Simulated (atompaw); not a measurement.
# Pseudopotential generation for actinium: PAW (atompaw), PBEsol, non-relativistic.

| Quantity | Value |
| --- | --- |
| Element | actinium |
| Generator | atompaw 4.2.0.5 |
| Type | PAW |
| Functional | PBEsol |
| Relativity | non-relativistic |
| Frozen core | [Xe] 4f14 5d10 |
| Valence charge | 11 |
| Reference configuration | 5f0 6s2 6p6 6d1 7s0 7p0 (charge +2) |
| Partial waves | 6s (bound): rc 3.00 bohr; 7s (bound, empty): rc 3.00 bohr; 6p (bound): rc 2.25 bohr; 7p (bound, empty): rc 3.00 bohr; 6d (bound): rc 3.00 bohr; 6d channel at -0.25 Ry: rc 3.00 bohr; 5f (bound, empty): rc 3.00 bohr; 5f channel at -0.95 Ry: rc 1.90 bohr |
| Local potential | troulliermartins scheme with l = 4 at 0 Ry, radius 2.00 bohr |
| Core correction | smooth core density matched at 2.20 bohr |
| Augmentation charge | besselshape compensation charge, radius 2.45 bohr; PAW radius 3.00 bohr; waves and projectors: custom polynom2 7 10 vanderbiltortho |

All-electron outer shells of the reference configuration (PBEsol, non-relativistic, ld1.x):

```csv
shell,level (eV),outermost node (bohr),outermost maximum (bohr)
5p,-176.70,0.45,0.79
5d,-99.26,0.45,0.86
6s,-43.98,0.94,1.65
6p,-31.63,0.99,1.82
5f,-17.06,0.46,1.13
6d,-14.33,1.15,2.37
7s,-12.13,2.10,3.81
7p,-9.22,2.38,4.42
```

(1) Does the generator finish with these settings?

Answers

(1) No. atompaw 4.2.0.5 stopped with "atompaw: The overlap operator has at least one negative eigenvalue!": the overlap operator built from these waves and projectors is not positive definite.

Cost: the atompaw run behind this lasted 0.34 s of wall time on one thread (processor not recorded).
